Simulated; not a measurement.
Mo V, configuration [Ar] 3d10 4s1.5 4p6 4d2 5d0.5 (fractional occupations, a model configuration).

Calculated with a radial shooting solver on a logarithmic mesh with Libxc functionals: scalar-relativistic Kohn-Sham, PBE, spin-polarised, spherical densities, finite nucleus; open shells are filled with parallel spins first (spin-orbit coupling, left out, can overturn this in heavy ions); Fermi nuclear charge, rms radius 4.4091 fm.

Energy parts (eV):
| part | energy |
|---|---|
| total | -110033.599 |
| kinetic | 113456.421 |
| electron-nucleus | -263143.834 |
| Hartree | 42967.221 |
| exchange-correlation | -3313.407 |

Orbitals (lengths in bohr, moments of r in powers of bohr; <r^-3> diverges for s and p1/2; r(90%) holds 90 % of the orbital's charge):
| orbital | occ. | eigenvalue (eV) | r(90%) | <r^-3> | <r> |
|---|---|---|---|---|---|
| 1s up | 1 | -19877.75 | 0.0630 | - | 0.03517 |
| 1s down | 1 | -19877.64 | 0.0630 | - | 0.03517 |
| 2s up | 1 | -2855.527 | 0.237 | - | 0.1537 |
| 2s down | 1 | -2855.106 | 0.237 | - | 0.1537 |
| 2p up | 3 | -2558.697 | 0.218 | 2551 | 0.1340 |
| 2p down | 3 | -2558.360 | 0.218 | 2551 | 0.1339 |
| 3s up | 1 | -531.7798 | 0.633 | - | 0.4287 |
| 3s down | 1 | -531.4698 | 0.633 | - | 0.4286 |
| 3p up | 3 | -434.5109 | 0.650 | 425.1 | 0.4303 |
| 3p down | 3 | -434.1692 | 0.650 | 425.0 | 0.4302 |
| 3d up | 5 | -276.3579 | 0.663 | 56.50 | 0.4147 |
| 3d down | 5 | -275.8935 | 0.662 | 56.51 | 0.4144 |
| 4s up | 1 | -117.3474 | 1.56 | - | 1.081 |
| 4s down | 0.5 | -114.8493 | 1.56 | - | 1.078 |
| 4p up | 3 | -90.4615 | 1.73 | 66.26 | 1.181 |
| 4p down | 3 | -87.8766 | 1.73 | 66.85 | 1.180 |
| 4d up | 2 | -51.2810 | 2.22 | 6.032 | 1.471 |
| 4d down | 0 | -48.7498 | 2.25 | 5.988 | 1.480 |
| 5s up | 0 | -39.3451 | 3.50 | - | 2.466 |
| 5s down | 0 | -37.5676 | 3.48 | - | 2.461 |
| 5p up | 0 | -32.0740 | 3.97 | 13.30 | 2.791 |
| 5d up | 0.5 | -21.9204 | 5.14 | 1.281 | 3.597 |
| 4f up | 0 | -20.9163 | 4.26 | 0.1957 | 2.736 |
| 6d up | 0 | -12.5235 | 8.70 | 0.5926 | 6.217 |

The highest occupied level is 5d up at -21.920 eV. The configuration is held as typed, so some empty levels lie below it. The spin density at the nucleus is 68.73 e/bohr^3 (1s 0.31, 2s -0.49, 3s 0.32, 4s 68.59). Summed over all electrons, <r^2> = 27.72 bohr^2, which gives a Langevin (diamagnetic) susceptibility term of -22 x 10^-6 cm^3/mol.

Run time: the run behind this took 0.29 s (wall time) on one thread (processor not recorded).
